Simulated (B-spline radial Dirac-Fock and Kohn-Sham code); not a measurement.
Core and valence levels of Cm⁴⁸⁺

System: curium as Cm⁴⁸⁺, 1s2 2s2 2p6 3s2 3p6 3d10 4s2 4p6 4d10 4f2; nuclear rms radius 5.8153 fm (A = 247).

Input of the calculation (task.json; shells as n, l, electrons):

```json
{"items": [{
  "Z": 96,
  "q": 48,
  "cfg": [[1, 0, 2], [2, 0, 2], [2, 1, 6], [3, 0, 2], [3, 1, 6], [3, 2, 10], [4, 0, 2], [4, 1, 6], [4, 2, 10], [4, 3, 2]],
  "A": 247,
  "rrms": 5.8153,
  "do": ["binding"]
}]}
```

Command: `python xray_run.py task.json out`

Calculated with a B-spline atomic structure program, using ΔSCF Dirac-Fock with Breit, self-energy and vacuum polarisation, finite nucleus, configuration average. Electron correlation is not included. Energies are counted from the vacuum level.

All terms are in eV, carry their sign (relaxation lowers the binding energy) and add up to the binding energy; ⟨r⟩ is the mean radius of the orbital in the initial state.

```
subshell  −ε (Koopmans)  relaxation    Gaunt  retardation      QED  binding energy  ⟨r⟩ (bohr)
       K       131438.6      -78.51  -618.58        60.23  -298.54        130503.2       0.013
      L1        26959.3      -35.57   -78.58         6.35   -50.84         26800.7       0.053
      L2        26086.8      -41.58  -131.02        12.23    -5.10         25921.3       0.043
      L3        21342.4      -34.80   -81.86        19.86    -6.92         21238.7       0.053
      M1         8612.5      -11.78   -16.96         1.44   -12.13          8573.0       0.137
      M2         8219.2      -13.11   -27.44         2.11    -1.62          8179.1       0.128
      M3         7086.4      -10.62   -17.02         4.25    -1.96          7061.1       0.147
      M4         6480.5      -13.36   -12.42         1.18     0.77          6456.7       0.126
      M5         6257.9      -12.48    -8.99         1.30     0.23          6237.9       0.132
      N1         3710.1       -2.18    -5.24         0.53    -3.72          3699.5       0.284
      N2         3529.0       -2.36    -8.20         0.69    -0.47          3518.7       0.280
      N3         3179.5       -1.82    -5.01         1.36    -0.61          3173.4       0.309
      N4         2895.3       -2.09    -3.48         0.41     0.21          2890.3       0.298
      N5         2827.6       -1.89    -2.48         0.46     0.05          2823.8       0.306
    N6,7         2497.1       -2.36    -0.69         0.15     0.18          2494.4       0.282
```

For the deepest level, K (1s), the Breit terms make up -0.428 % of the binding energy, QED -0.229 % and orbital relaxation -0.060 %.

Spin-orbit splittings: 2p 4682.6 eV, 3p 1118.0 eV, 3d 218.8 eV, 4p 345.3 eV, 4d 66.55 eV.

Going to the tabulated ground configuration of the next ion removes an electron from N6,7 (4f), computed at 2494.4 eV. NIST lists 2490 ± 120 eV as the ionisation energy of this species (theoretical), -4.37 eV from the computed value, within the stated uncertainty.
